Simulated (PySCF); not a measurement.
## Computed vibrations of [Pr(OCH3)2]+

[Pr(OCH3)2]+ (singlet in the valence; each metal's 4f electrons, 2 of them, lie in its core potential, out of spins and levels). PySCF 2.14.0, RKS PBE0, Pr lcecp-1-SVP with ECP48, O def2-SVP, C def2-SVP, H def2-SVP; non-relativistic Hamiltonian with scalar-relativistic core potentials where named; density fitting; no spin-orbit coupling. Central differences of gradients.

```xyz
11

Pr    0.0000    0.0000   -0.5267
O     1.6479    0.0000    0.6715
C     2.6063    0.0000    1.6988
H     3.6215    0.0000    1.2711
H     2.4920    0.8937    2.3327
H     2.4920   -0.8937    2.3327
O    -1.6479    0.0000    0.6715
C    -2.6063    0.0000    1.6988
H    -3.6215    0.0000    1.2711
H    -2.4920   -0.8937    2.3327
H    -2.4920    0.8937    2.3327
```

Run from Python with OMP_NUM_THREADS=2. Where DIIS fails, smearing, a level shift and second-order steps follow.
It took 2.3 min on 2 threads of Arm Neoverse V1, with other jobs on the host.

Question: What are the harmonic wavenumbers and infrared intensities?

Answer: Modes are labelled in C2v; negative numbers are unstable modes, those under 60 cm⁻¹ near the noise; a finer grid moves soft modes by up to 10 cm⁻¹.
```tsv
cm⁻¹	km/mol	symmetry
-32	–	a2
-31	–	b2
60	0.1	a1
157	22.7	b1
174	0.0	a2
209	73.9	b2
240	31.2	a1
483	124.1	b1
489	14.7	a1
1158	329.5	b1
1164	23.2	a1
1165	3.4	b2
1165	0.0	a2
1168	202.9	b1
1194	224.2	a1
1460	18.7	b1
1462	0.0	a1
1465	2.0	b1
1467	13.9	a1
1468	0.0	a2
1468	22.2	b2
3044	48.8	b1
3044	29.8	a1
3148	0.0	a2
3148	21.9	b2
3149	11.2	b1
3149	9.4	a1
```

Question: Is this a minimum?

Answer: Probably not: 2 unstable, though so soft as to be near the noise; the lowest moves the atoms so:
```
Pr   0.00  0.00  0.00
O    0.00  0.01  0.00
C    0.00  0.01  0.00
H    0.00 -0.39  0.00
H    0.26  0.22 -0.24
H   -0.26  0.22  0.24
O    0.00 -0.01  0.00
C    0.00 -0.01  0.00
H    0.00  0.39  0.00
H   -0.26 -0.22 -0.24
H    0.26 -0.22  0.24
```

An lcecp potential fixes the number of 4f electrons, so in runs with it no electron can move into or out of that shell.
